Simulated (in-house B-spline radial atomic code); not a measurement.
Radial electron density of the francium ion Fr⁴⁺, [Xe] 4f14 5d10 6s2 6p3. Method: scalar-relativistic (X2C) B97-1, spin-polarised, spherical fractional occupations, exact exchange averaged over the configuration, Fermi nucleus of rms radius 5.6951 fm. Calculated with a B-spline radial code for spherical atoms.

One-electron X2C: radii and densities carry no picture-change correction, so inner-shell <1/r> comes out high (for 1s by about 2 % at Z = 33, 5 % at 54, 10 % at 75, 30 % at 118) and <r> low.

Columns: r (bohr), 4πr²n(r) (electrons per bohr), bar.

```
 0.00023    4.578 #
0.000286    6.083 ##
0.000357    8.071 ##
0.000444     10.6 ###
0.000553    13.87 ####
0.000689    18.07 #####
0.000858    23.36 ######
 0.00107    30.05 ########
 0.00133    38.17 ##########
 0.00166    48.17 #############
 0.00207    59.92 ################
 0.00257    73.01 ###################
 0.00321    87.58 #######################
 0.00399      102 ###########################
 0.00497    115.3 ##############################
 0.00619    125.4 #################################
 0.00771    130.4 ##################################
 0.00961      129 ##################################
   0.012    121.9 ################################
  0.0149      113 ##############################
  0.0186    108.2 ############################
  0.0231    114.4 ##############################
  0.0288    133.2 ###################################
  0.0359    156.5 #########################################
  0.0447    168.1 ############################################
  0.0557      158 #########################################
  0.0693    137.4 ####################################
  0.0864    132.5 ###################################
   0.108    150.5 #######################################
   0.134    158.3 #########################################
   0.167    130.3 ##################################
   0.208    97.04 #########################
   0.259    99.04 ##########################
   0.322    111.1 #############################
   0.402    90.68 ########################
     0.5    54.54 ##############
   0.623    36.07 #########
   0.776    31.09 ########
   0.967    23.31 ######
     1.2     13.9 ####
     1.5    7.815 ##
    1.87    4.644 #
    2.33    2.283 #
     2.9   0.7261 
    3.61   0.1328 
     4.5  0.01251 
     5.6 0.0005017 
    6.98 7.305e-06
```

On this grid the curve has 4 maxima, near 0.00771, 0.0447, 0.134, 0.322 bohr.

The 6p up radial function P(r) = rR(r), positive near the nucleus:

```json
{"r (bohr)": "0.000553", "P": "0.001076"}
{"r (bohr)": "0.000858", "P": "0.001967"}
{"r (bohr)": "0.00133", "P": "0.00365"}
{"r (bohr)": "0.00207", "P": "0.006909"}
{"r (bohr)": "0.00321", "P": "0.01308"}
{"r (bohr)": "0.00497", "P": "0.02456"}
{"r (bohr)": "0.00771", "P": "0.04505"}
{"r (bohr)": "0.012", "P": "0.07835"}
{"r (bohr)": "0.0186", "P": "0.1216"}
{"r (bohr)": "0.0288", "P": "0.153"}
{"r (bohr)": "0.0447", "P": "0.1172"}
{"r (bohr)": "0.0693", "P": "-0.03637"}
{"r (bohr)": "0.108", "P": "-0.2023"}
{"r (bohr)": "0.167", "P": "-0.0714"}
{"r (bohr)": "0.259", "P": "0.2694"}
{"r (bohr)": "0.402", "P": "0.07687"}
{"r (bohr)": "0.623", "P": "-0.4328"}
{"r (bohr)": "0.967", "P": "-0.06595"}
{"r (bohr)": "1.5", "P": "0.7374"}
{"r (bohr)": "2.33", "P": "0.7087"}
{"r (bohr)": "3.61", "P": "0.1966"}
{"r (bohr)": "5.6", "P": "0.01276"}
```

Run time: the run behind this took 1.2 s (wall time) on one thread (processor not recorded).
